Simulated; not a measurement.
P2+, configuration [Ne] 3s2 3p1. Method: scalar-relativistic Kohn-Sham, r2SCAN, spin-unpolarised, spherical densities, finite nucleus; meta-GGA in the generalised Kohn-Sham scheme; Fermi nuclear charge, rms radius 3.1889 fm; computed with a radial shooting solver on a logarithmic mesh with Libxc functionals.

Unscreened Slater integrals over Kohn-Sham orbitals (hartree).

| integral | value |
|---|---|
| F0(3p,3p) | 0.45835 |
| F2(3p,3p) | 0.23578 |
| F0(3p,3s) | 0.48303 |
| G1(3p,3s) | 0.32374 |
| F0(3p,2p) | 0.61881 |
| F2(3p,2p) | 0.10344 |
| G0(3p,2p) | 0.042017 |
| G2(3p,2p) | 0.041309 |
| F0(3p,2s) | 0.61278 |
| G1(3p,2s) | 0.032528 |
| F0(3s,3s) | 0.51261 |
| F0(3s,2p) | 0.67731 |
| G1(3s,2p) | 0.048846 |
| F0(3s,2s) | 0.67252 |
| G0(3s,2s) | 0.038982 |
| F0(2p,2p) | 1.9007 |
| F2(2p,2p) | 0.87691 |
| F0(2p,2s) | 1.8121 |
| G1(2p,2s) | 1.0788 |
| F0(2s,2s) | 1.7542 |

Derived for the open shells (J is the average intra-shell exchange parameter used in DFT+U). 3p: J = F2/5 = 0.04716 hartree.

Timing: the calculation behind this took 0.07 s on one thread (processor not recorded).
